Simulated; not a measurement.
Reactions of C2H6BNOS, SMILES `C=C(N)SBO`.

Calculated with an electronic-structure code (gas phase, PBE0-D4/def2-TZVP geometries, no zero-point term in ΔE). CCSD(T)/CBS is the MP2 limit (def2-TZVPP, def2-QZVPP) plus CCSD(T) − MP2 in def2-TZVPP, frozen cores. This one scheme is used for every species. For Ge outer-core shells are correlated without core-valence functions, which leaves a few kJ/mol of doubt a bond. Scalar relativity is left out up to krypton. Each species was taken in one conformer, which may not be the lowest.

(1) Order these by ΔE at CCSD(T)/CBS, lowest first. (An estimate is asked.)
A. `C=C(N)SBO` + CH₃OH → `OBCO` + `C=C(N)S`
B. `C=C(N)SBO` + NH₃ → `NBO` + `C=C(N)S`
C. `C=C(N)SBO` + `N#CO` → `N#COBO` + `C=C(N)S`
D. `C=C(N)SBO` + `[OH][GeH3]` → `C=C(N)[O][GeH3]` + `OBS`
E. `C=C(N)SBO` + `BC` → `CBBO` + `C=C(N)S`

Largest T1 diagnostic: 0.015, for `N#COBO`.

## Answers

(1) C (-0.34 eV), B (-0.21 eV), D (+0.23 eV), A (+0.91 eV), E (+1.28 eV).

Wall times of runs on species here: PBE0-D4/def2-TZVP vibrational analysis (11 runs), 7.5 s to 2 min each. They ran on 2 to 4 threads of various AMD EPYC, Arm Neoverse and Intel Xeon processors (where recorded). Some shared hosts; development build.
